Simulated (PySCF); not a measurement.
Numbering as in the mapped SMILES `[CH:1]#[C:2][C:3](=[CH2:4])[BH:5][CH3:6]` (H(Xn): hydrogen on atom n). Ha(C4) is cis to C2; Hb(C4) is trans to C2.

Geometry: PBE0-D3(BJ)/def2-SVP; GIAO absolute shieldings from PySCF, gas phase, non-relativistic, averaged over equivalent atoms.

At PBE0/pcSseg-0 (68 basis functions, 4.5 s wall time on 1 thread of an Arm Neoverse V1, shared host):
```csv
atoms,σ (ppm)
C4,19.0
C3,44.3
C1,95.1
C2,102.8
C6,175.5
B5,24.3
H(B5),24.99
Ha(C4),25.35
Hb(C4),25.70
H(C1),29.28
H(C6),31.34
```

Problem. Predict the values at PBE0/def2-SVP on the same geometry.

Solution. 
| atoms | σ at PBE0/def2-SVP | change |
| --- | --- | --- |
| C4 | 35.6 | +16.6 |
| C3 | 57.1 | +12.8 |
| C1 | 108.3 | +13.2 |
| C2 | 113.6 | +10.8 |
| C6 | 181.0 | +5.5 |
| B5 | 36.9 | +12.6 |
| H(B5) | 24.53 | -0.46 |
| Ha(C4) | 24.35 | -1.00 |
| Hb(C4) | 24.66 | -1.04 |
| H(C1) | 28.19 | -1.09 |
| H(C6) | 30.15 | -1.19 |

The largest change is at C4 (terminal =CH2 carbon). Cost: 119 basis functions, 8 s wall time on 1 thread of an Arm Neoverse V1, shared host. The order of the carbon signals is the same at both levels.

A carbon bonded to boron is broadened by the quadrupolar boron nucleus and is often missing from a measured spectrum.
